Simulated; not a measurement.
Input and output for cis-HfBr2(OAc)2 (C4H6Br2HfO4).

```yaml
crystal:
  periodic: [false, false, false]
  atoms:
    - {symbol: Hf, position_ang: [1.106760, -0.017068, 1.160513]}
    - {symbol: Br, position_ang: [0.807317, -0.513310, 3.611264]}
    - {symbol: Br, position_ang: [3.569517, 0.449420, 0.913945]}
    - {symbol: O, position_ang: [-1.110859, 0.368603, 0.869212]}
    - {symbol: C, position_ang: [-0.860240, 1.612502, 0.766853]}
    - {symbol: C, position_ang: [-1.921880, 2.633579, 0.514967]}
    - {symbol: O, position_ang: [0.382294, 1.980246, 0.876030]}
    - {symbol: H, position_ang: [-2.926984, 2.182554, 0.588862]}
    - {symbol: H, position_ang: [-1.771962, 3.055286, -0.500794]}
    - {symbol: H, position_ang: [-1.808296, 3.470632, 1.232007]}
    - {symbol: O, position_ang: [0.828647, -1.997515, 0.392319]}
    - {symbol: C, position_ang: [0.745669, -1.607440, -0.845814]}
    - {symbol: C, position_ang: [0.556705, -2.613064, -1.935313]}
    - {symbol: O, position_ang: [0.845948, -0.358836, -1.070630]}
    - {symbol: H, position_ang: [-0.307168, -3.263347, -1.691397]}
    - {symbol: H, position_ang: [1.451839, -3.268076, -1.973131]}
    - {symbol: H, position_ang: [0.412693, -2.114145, -2.908892]}
basis:
  gaussian: {orbitals: def2-SVPD}
magnetization: {spin_polarized: true, initial_magnetization: 2}
hamiltonian: {xc: {name: wB97X-V}}
scf: {omitted_lower_state_checks: [starts]}
```

```sh
$ dft run in.yaml --threads 2 --pin off --events-out ev --progress --plain --max-ram 32768MiB --backend cuda --devices 0, --max-vram 18GiB
```

Output, abridged:

```
Functional definition: wB97X-V
  name "wB97X-V"
  cite "Mardirossian & Head-Gordon, Phys. Chem. Chem. Phys. 16, 9904 (2014) doi:10.1039/C3CP54374A"
  cite "Becke, J. Chem. Phys. 107, 8554 (1997) doi:10.1063/1.475007"
  cite "Vydrov & Van Voorhis, J. Chem. Phys. 133, 244103 (2010) doi:10.1063/1.3521275"
  parameter omega = 0.3/bohr
  parameter cx = 0.167
  parameter cx1 = 0.603
  parameter cx2 = 1.194
  parameter css0 = 0.556
  parameter css1 = -0.257
  parameter cos0 = 1.219
  parameter cos1 = -1.850
  parameter b = 6.0
  parameter c = 0.01
  exchange = spin_sum(e_x_unif_sr(omega)*poly(b97_u_x, 1 - cx, cx1, cx2)) + cx*exact_x_sr(omega) + exact_x_lr(omega)
  correlation = spin_sum(e_c_pw_same_spin*poly(b97_u_same, css0, css1))
      + integral(e_c_pw_opposite_spin*poly(b97_u_opposite, cos0, cos1)) + vv10(b, c)
these checks for a lower state are left out or cut short: starts
3053 factors; their error is unknown
917 factors; integrals over basis functions are off by at most 2.8e-5 eV
mean field evaluation 1: about -153778.8231 eV, gradient 5.9e1 eV
mean field evaluation 2: about -153747.8837 eV, gradient 1.1e2 eV
mean field evaluation 4: about -153793.0520 eV, gradient 5.4e0 eV
mean field evaluation 8: about -153794.1185 eV, gradient 2.8e0 eV
mean field evaluation 16: about -153795.1084 eV, gradient 2.9e-1 eV
mean field -153795.29537934 eV, -5651.8728589953 hartree, gradient 1.3e-5 eV, S^2 2.010095; 0 other end points of the search recorded, 0 dependent functions left out
reference -153795.29537582 eV, -5651.8728588661 hartree; 73, 71 occupied and 264, 266 virtual orbitals, 3053 factors
Total energy: -153795.29537582 eV, -5651.8728588661 hartree
Checks for a lower state left out: starts
```

Run time 35 s (2 threads of AMD EPYC 7R13 on a shared host and a share (18 GiB) of an NVIDIA H100 80GB HBM3), peak host memory 1.5 GiB.

In the def2 sets Hf takes a core potential; there is no spin–orbit coupling.
